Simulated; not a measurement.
Values are calculated unless marked as measured or tabulated.
Isoelectronic series with 31 electrons, all held in the configuration [Ar] 3d10 4s2 4p1, which need not be the ground one along the series. Code: a radial shooting solver on a logarithmic mesh with Libxc functionals. Model: scalar-relativistic Kohn-Sham, BLYP, spin-polarised, spherical densities, point nucleus; open shells are filled with parallel spins first (spin-orbit coupling, left out, can overturn this in heavy ions). Total energies (hartree) and orbital eigenvalues (eV) (* marks an orbital that is empty in some or all of the ions):

Ga: E (hartree) -1944.33130; 4p down* -2.2019; 4p up -2.7022; 4s down -8.5702
Ag16+: E (hartree) -5220.15591; 4p down* -388.9877; 4p up -392.0698; 4s down -432.0653
Cs24+: E (hartree) -7519.1478; 4p down* -759.0890; 4p up -763.2102; 4s down -826.7715
Eu32+: E (hartree) -10286.5561; 4p down* -1245.508; 4p up -1250.642; 4s down -1346.355
Lu40+: E (hartree) -13552.0735; 4p down* -1850.612; 4p up -1856.756; 4s down -1997.845
Au48+: E (hartree) -17354.9194; 4p down* -2577.742; 4p up -2584.902; 4s down -2791.246
Fr56+: E (hartree) -21747.7669; 4p down* -3431.071; 4p up -3439.263; 4s down -3740.454
Am64+: E (hartree) -26803.6585; 4p down* -4415.594; 4p up -4424.844; 4s down -4865.092

Cost: 8 timed runs behind this took 0.21 to 0.29 s of wall time each (median 0.24 s), on one thread (processor not recorded).
